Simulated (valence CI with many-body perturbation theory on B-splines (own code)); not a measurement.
Valence orbitals of Md95+

Level of theory: configuration interaction combined with many-body perturbation theory (CI+MBPT): four valence electrons over a frozen Dirac-Fock core [He], radial functions for each j: 11 s, 11 p, 9 d, 7 f, 5 g, 2 h, 1 i, with the one-electron correlation potential Σ1, the two-electron term Σ2, the three-electron term Σ3, Breit, model QED; selected CI, second order for the rest (own B-spline code, finite nucleus).

The last digits are not significant, and no measured levels were compared; by estimate large intervals hold to a few tenths of a per cent, small ones and those within an open d or f shell to about a per cent. Among the levels kept, up to 330 cm⁻¹ of a level comes from second order outside the variational space, and about a tenth of that is noise between levels of different J, which matters for small intervals.

These are the spectroscopic orbitals of the CI (the correlating ones are not listed), shaped by the core and the other valence electrons. h is the expectation value of the core's Dirac-Fock operator, without the valence repulsion; Σ1 is computed up to l = 3 at one energy for each symmetry, that of its lowest orbital but kept below the first core excitation, so for empty shells it is not the orbital's own correlation shift; Breit and QED include the response of the core.

```
Orbital  h (hartree)  Σ1 (cm⁻¹)  Breit (cm⁻¹)  QED (cm⁻¹)  ⟨r⟩ (bohr)
  2s1/2      -1530.7      -2142        391740      554612     0.04738
  3s1/2      -647.86       -579        104810      156714      0.1147
  4s1/2      -351.87       -230         40140       62897      0.2136
  5s1/2      -219.84       -113         19675       31122      0.3437
  2p1/2      -1518.7      -7766        809071       97396     0.03759
  3p1/2      -644.68      -1893        203341       20800      0.1055
  4p1/2      -350.62       -735         75420        7957      0.2048
  5p1/2      -219.23       -359         36672        3870      0.3353
  2p3/2      -1270.3      -2484        175646      100289     0.04835
  3p3/2      -570.59       -631         52332       26787      0.1212
  4p3/2      -319.87       -251         31321       10859      0.2259
  5p3/2      -203.74       -125         15840        5442      0.3617
  3d3/2      -569.66       -265          6238        1376      0.1013
  4d3/2      -319.48       -120          3494        1161      0.2063
  5d3/2      -203.53      -63.1          1587         709      0.3425
  3d5/2      -552.31       -185          1815        7959      0.1061
  4d5/2      -312.08      -82.5          1032        3849      0.2122
  5d5/2      -199.74      -43.2           490        2071      0.3497
  4f5/2         -312      -17.9          34.4        -810      0.1817
  5f5/2       -199.7      -10.4          28.8        -375      0.3193
  4f7/2      -308.54      -15.5          10.6         830      0.1848
  5f7/2      -197.92       -8.9           8.9         465      0.3229
  5g7/2      -197.91                      0.1        -279      0.2815
  5g9/2      -196.87                      0.0         223      0.2839
```

Among the shells of the start configuration 2s2 2p2, Σ1 is largest in size for 2p1/2, where it is 0.0023 % of h.

Lowest root of each symmetry, sizes in configuration state functions:

| J | Parity | Roots | Reference | Variational | Second order | Change by selected CI (cm⁻¹) | Change by second order (cm⁻¹) |
| --- | --- | --- | --- | --- | --- | --- | --- |
| 0 | even | 12 | 38 | 19752 | 23840 | -55041 | 0 |
| 1 | even | 17 | 82 | 40000 | 105297 | -38888 | -20 |
| 2 | even | 17 | 91 | 39997 | 182322 | -39973 | -71 |
| 3 | even | 7 | 61 | 39997 | 179178 | -32517 | -52 |
| 4 | even | 2 | 28 | 25148 | 100688 | -39458 | -9 |
| 5 | even | 1 | 8 | 17725 | 32497 | -23134 | -11 |
| 0 | odd | 9 | 34 | 18924 | 15793 | -38378 | -1 |
| 1 | odd | 21 | 88 | 39997 | 105485 | -52164 | -33 |
| 2 | odd | 19 | 99 | 39995 | 168393 | -44798 | -83 |
| 3 | odd | 8 | 76 | 39998 | 145917 | -32653 | -46 |
| 4 | odd | 2 | 44 | 26743 | 80549 | -23534 | -14 |

The calculation behind this took 4.1 min of wall time on one thread of Intel Xeon Platinum 8259CL (Skylake/Cascade Lake). The host was shared with other jobs, which can slow a run.
